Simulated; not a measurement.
The numbers below are computed, except where a source is named.
Cm I, configuration [Rn] 5f7 6d1 7s2 (the NIST ground configuration).

Level of theory: scalar-relativistic Kohn-Sham, PBE, spin-unpolarised, spherical densities, point nucleus (a radial shooting solver on a logarithmic mesh with Libxc functionals).

Energy parts (Ry):
part                        energy
total                  -62451.3158
kinetic                 75031.8125
electron-nucleus      -159527.2016
Hartree                 23064.0590
exchange-correlation    -1019.9857

Orbitals (lengths in bohr, moments of r in powers of bohr; <r^-3> diverges for s and p1/2):
orbital  occ.  eigenvalue (Ry)  <r^-3>
1s          2        -9480.291       -
2s          2        -1802.193       -
2p          6        -1471.773   57110
3s          2        -461.4384       -
3p          6        -370.7349   14090
3d         10        -297.6654    1502
4s          2        -120.7102       -
4p          6        -91.16359    3790
4d         10        -63.37287   371.3
4f         14        -34.56735   84.53
5s          2        -27.51230       -
5p          6        -18.19036   942.0
5d         10         -8.89653   76.69
5f          7         -0.49976   8.522
6s          2         -4.11978       -
6p          6         -1.90729   148.0
6d          1         -0.14750   3.991
7s          2         -0.33271       -

The highest occupied level is 6d at -2.007 eV. Summed over all electrons, <r^2> = 97.92 bohr^2, which gives a Langevin (diamagnetic) susceptibility term of -77.6 x 10^-6 cm^3/mol. For comparison, the ionisation energy in NIST's Atomic Spectra Database is 5.992 eV (measured). In exact Kohn-Sham theory the highest level is minus the ionisation energy, but local and semilocal functionals leave it too shallow, through self-interaction and a potential that decays too fast; potentials with the right tail come closer. The density falls to 0.001 e/bohr^3 at r = 5.21 bohr.

Beside tabulated values, note that spin-unpolarised runs miss the spin-polarisation part of the exchange energy of open shells, and scalar-relativistic runs lack spin-orbit coupling.

Cost: the run behind this took 0.24 s of wall time on one thread of Intel Xeon Platinum 8488C. The host was shared with other jobs, which can slow a run.
